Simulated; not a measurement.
A geometry optimisation was started from the structure below. Ge2H6O2 (intended: SMILES [OH][GeH2][GeH2][OH]), every atom displaced at random, sigma 0.10 A.

```xyz
10

O      2.0761     0.7591    -0.2361
Ge     1.1753    -0.7193    -0.0234
Ge    -1.2388    -0.1181    -0.6269
O     -1.7272     1.3240     0.4941
H      1.9460     1.5719     0.5982
H      1.0325    -1.2072     1.6582
H      1.5962    -1.7278    -0.9275
H     -2.1247    -1.3107    -0.3461
H     -1.0740     0.6104    -2.1345
H     -1.6613     0.8177     1.5440
```
Charge 0, spin multiplicity 1.

Level of theory: PBE0/def2-TZVP, restricted.

After 39 energy evaluations the energy has fallen by 58.6 kcal/mol and the intended bonds are there. Against the start: Newly counted as bonds: O1–H5 (1.17 → 0.96 Å), O4–H10 (1.17 → 0.96 Å). The end point (C1): very flat minimum (lowest mode 18 cm⁻¹; its symmetry is not resolved).

Final geometry:
```xyz
10

O      1.8920     0.6810     0.6764
Ge     1.2240    -0.8132    -0.0287
Ge    -1.1079    -0.2195    -0.4053
O     -1.0446     1.3574     0.4631
H      1.1742     1.3013     0.8512
H      1.3979    -1.9710     0.9730
H      2.0053    -1.1270    -1.3166
H     -2.1711    -1.1193     0.2596
H     -1.5216     0.0332    -1.8710
H     -1.8481     1.8771     0.3982
```

Bonds are judged by distance (1.2 times the sum of covalent radii, 1.32 for bridging hydrogen, 1.5 where pieces are held stiffly; atoms across a flat four-ring of two O, N, S or halogen bridges, and doubly bridged s-block atoms, are not joined).
